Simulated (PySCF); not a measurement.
Metal series [M(H2O)6]3+, each in one or more spin states. All species are isolated molecules in the gas phase. One relaxed conformer stands for each flexible species; it need not be the lowest. Multiplicities are imposed; where one is given, others were not computed.

The numbers are results of PBE-D3(BJ)/def2-TZVP // r2SCAN-D4/def2-SVP in PySCF, not measurements. 

| species | LUMO (eV) | charge on the central atom (Mulliken) (e) | HOMO–LUMO gap (eV) |
|---|---|---|---|
| M = Sc, multiplicity 1 ([Sc(H2O)6]3+) | -16.13 | 1.41 | 5.54 |
| M = Rh, multiplicity 1 ([Rh(H2O)6]3+) | -17.81 | ___ | 2.51 |
| M = Ir, multiplicity 1 ([Ir(H2O)6]3+) | -16.56 | 0.85 | ___ |

**Question.** Complete the blanks.

**Answer.** 
- M = Rh, multiplicity 1 ([Rh(H2O)6]3+), charge on the central atom (Mulliken) (e): 0.63
- M = Ir, multiplicity 1 ([Ir(H2O)6]3+), HOMO–LUMO gap (eV): 3.06
